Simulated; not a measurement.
Lr, 103 electrons, occupied as [Rn] 5f14 7s2 7p1.

Method: Dirac Kohn-Sham, LDA (Slater exchange, Perdew-Wang correlation), spin-unpolarised, spherical densities, point nucleus; open shells are shared between the two j in proportion to 2j + 1; computed with a radial shooting solver on a logarithmic mesh with Libxc functionals.

Energy parts (hartree):
part                        energy
total                  -37767.0741
kinetic                 50206.0967
electron-nucleus      -101221.2516
Hartree                 13824.8782
exchange-correlation     -576.7975

Orbitals (lengths in bohr, moments of r in powers of bohr):
| orbital | occ. | eigenvalue (hartree) | <1/r> |
|---|---|---|---|
| 1s1/2 | 2 | -5649.812 | 154.6 |
| 2s1/2 | 2 | -1103.777 | 40.18 |
| 2p1/2 | 2 | -1067.393 | 39.94 |
| 2p3/2 | 4 | -816.0623 | 26.00 |
| 3s1/2 | 2 | -288.2027 | 14.33 |
| 3p1/2 | 2 | -271.8174 | 14.18 |
| 3p3/2 | 4 | -212.2070 | 10.47 |
| 3d3/2 | 4 | -187.7472 | 10.38 |
| 3d5/2 | 6 | -176.5996 | 9.733 |
| 4s1/2 | 2 | -78.05769 | 6.129 |
| 4p1/2 | 2 | -70.47550 | 6.001 |
| 4p3/2 | 4 | -54.06958 | 4.728 |
| 4d3/2 | 4 | -42.50195 | 4.560 |
| 4d5/2 | 6 | -39.65197 | 4.331 |
| 4f5/2 | 6 | -24.39421 | 4.102 |
| 4f7/2 | 8 | -23.58846 | 4.017 |
| 5s1/2 | 2 | -18.34991 | 2.799 |
| 5p1/2 | 2 | -15.17356 | 2.680 |
| 5p3/2 | 4 | -10.78729 | 2.185 |
| 5d3/2 | 4 | -6.24702 | 1.967 |
| 5d5/2 | 6 | -5.60760 | 1.872 |
| 6s1/2 | 2 | -2.69486 | 1.160 |
| 6p1/2 | 2 | -1.73102 | 1.032 |
| 6p3/2 | 4 | -1.04781 | 0.8146 |
| 5f5/2 | 6 | -0.57183 | 1.367 |
| 5f7/2 | 8 | -0.47412 | 1.322 |
| 7s1/2 | 2 | -0.24808 | 0.3820 |
| 7p1/2 | 0.333333 | -0.10495 | 0.2865 |
| 7p3/2 | 0.666667 | -0.06374 | 0.2258 |

The highest occupied level is 7p3/2 at -1.735 eV. The density falls to 0.001 e/bohr^3 at r = 5.23 bohr. Summed over all electrons, <r^2> = 102.8 bohr^2, which gives a Langevin (diamagnetic) susceptibility term of -81.4 x 10^-6 cm^3/mol. For comparison, the ionisation energy in NIST's Atomic Spectra Database is 4.96 eV (measured). In exact Kohn-Sham theory the highest level is minus the ionisation energy, but local and semilocal functionals leave it too shallow, through self-interaction and a potential that decays too fast; potentials with the right tail come closer.

Beside tabulated values, note that spin-unpolarised runs miss the spin-polarisation part of the exchange energy of open shells.

Time and hardware: the calculation behind this took 0.24 s (wall time) on one thread (processor not recorded).
